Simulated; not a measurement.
Basis sets compared for TiCp2(SMe)2 (C12H16S2Ti). The state is a singlet with charge 0. Geometry PBE-D4/def2-SVP. The program on 2 threads of AMD EPYC 7R13 on a shared host and a share (18 GiB) of an NVIDIA H100 80GB HBM3; times are rough, and most runs start from earlier orbitals.

```xyz
31

C     0.531   -1.812    2.011
C    -0.892   -1.751    1.969
C    -1.293   -0.488    2.497
C    -0.121    0.246    2.822
C     1.011   -0.578    2.524
C    -2.307   -0.521   -0.422
C    -1.388   -0.696   -1.483
C    -0.771    0.571   -1.744
C    -1.322    1.523   -0.847
C    -2.249    0.849   -0.007
C     1.884    2.392   -0.814
C     1.693   -1.253   -2.457
S     1.225    1.858    0.800
S     1.570   -1.401   -0.636
Ti   -0.120   -0.100    0.449
H     1.146   -2.655    1.680
H    -1.555   -2.553    1.622
H    -2.325   -0.142    2.627
H    -0.086    1.265    3.224
H     2.062   -0.291    2.640
H    -2.944   -1.299    0.013
H    -1.181   -1.638   -2.003
H    -0.021    0.774   -2.514
H    -1.059    2.584   -0.780
H    -2.840    1.313    0.791
H     2.462    1.561   -1.268
H     2.566    3.248   -0.637
H     1.098    2.720   -1.525
H     2.520   -1.917   -2.776
H     1.935   -0.222   -2.782
H     0.769   -1.587   -2.973
```

Single mean-field runs in def2-TZVP are fitted with def2-universal-jkfit. Another isomer (singlet) lies 0.66 eV lower at PBE0-D4/def2-TZVP; other spin states weren't run for this one.

Binding counts from free atoms (C triplet, S triplet, Ti triplet, H doublet) in the same basis, without a counterpoise term.

| level | functions | energy (Eh) | HOMO (eV) | LUMO (eV) | binding per atom (eV) | wall time |
| --- | --- | --- | --- | --- | --- | --- |
| PBE-D4/def2-SVP | 315 | -2111.0546 | -4.39 | -2.59 | 4.80 | 2.2 s |
| PBE0-D4/def2-SVP | 315 | -2111.1805 | -5.39 | -1.79 | 4.69 | 3 s |

(1) Estimate the rows for PBE-D4/def2-TZVP (with forces), PBE0-D4/def2-TZVP.

Results:

(1) 
| level | functions | energy (Eh) | HOMO (eV) | LUMO (eV) | binding per atom (eV) | wall time |
| --- | --- | --- | --- | --- | --- | --- |
| PBE-D4/def2-TZVP (with forces) | 587 | -2111.9327 | -4.53 | -2.70 | – | 4.9 s |
| PBE0-D4/def2-TZVP | 587 | -2112.0491 | -5.50 | -1.84 | 4.63 | 4.2 s |
